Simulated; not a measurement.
Reaction (cleavage of the Si–Si bond): `C[Si@H](N)[Si@@H](N)F` + HBr → `C[SiH](N)Br` + `N[SiH2]F`

Computed with an electronic-structure code on PBE0-D4/def2-TZVP structures; ΔE is electronic, products minus reactants. CCSD(T)/CBS is the MP2 limit (def2-TZVPP, def2-QZVPP) plus CCSD(T) − MP2 in def2-TZVPP, frozen cores. DFT in def2-TZVPP. For Br outer-core shells are correlated without core-valence functions, which leaves a few kJ/mol of doubt a bond. Scalar relativity is left out up to krypton. One conformer a species, not always the lowest.

Task: Is it downhill or uphill in electronic energy at CCSD(T)/CBS, and by how much? (An estimate is asked.)

Result: the program gave: Downhill: ΔE = -133.2 kJ/mol.

Task: What do these levels give: r2SCAN-D4, ωB97X-V, ωB97M-V, B2PLYP, MP2/CBS(def2), CCSD/CBS(def2)? (Estimate.)

Result: The calculation gave: r2SCAN-D4 -129.4, ωB97X-V -127.5, ωB97M-V -134.4, B2PLYP -135.2, MP2/CBS(def2) -144.9, CCSD/CBS(def2) -135.7 kJ/mol.

Largest T1 diagnostic among the species: 0.011.

The D4 term adds +7.1 kJ/mol with B3LYP and +4.6 kJ/mol with PBE0; it sums over pairs of atoms, weighted by their polarisabilities, and B3LYP, whose exchange is more repulsive, gets the larger term. From PBE to PBE0 (25 % exact exchange), in def2-TZVPP and without D4, ΔE moves by −7.7 kJ/mol. In def2-TZVPP, CCSD(T) changes the Hartree–Fock value by +24.3 kJ/mol (the triples alone add +2.5 kJ/mol) and MP2 changes it by +12.6 kJ/mol.

B3LYP here is the variant with VWN-RPA as its local correlation; programs differ in this.

Wall times of runs on species here (2 to 15 atoms): PBE0-D4/def2-TZVPP single point (4 runs), 0.5 to 2.4 s each on 2 to 4 threads, plus one NVIDIA H100 GPU for one of the runs; PBE0-D4/def2-TZVP vibrational analysis (3 runs), 3.5 s to 1.8 min each on 2 to 4 threads. They ran on AMD EPYC 7R13 or Arm Neoverse V2 (where recorded). Some hosts and some GPUs were shared, so the times are rough. The program was a development build.
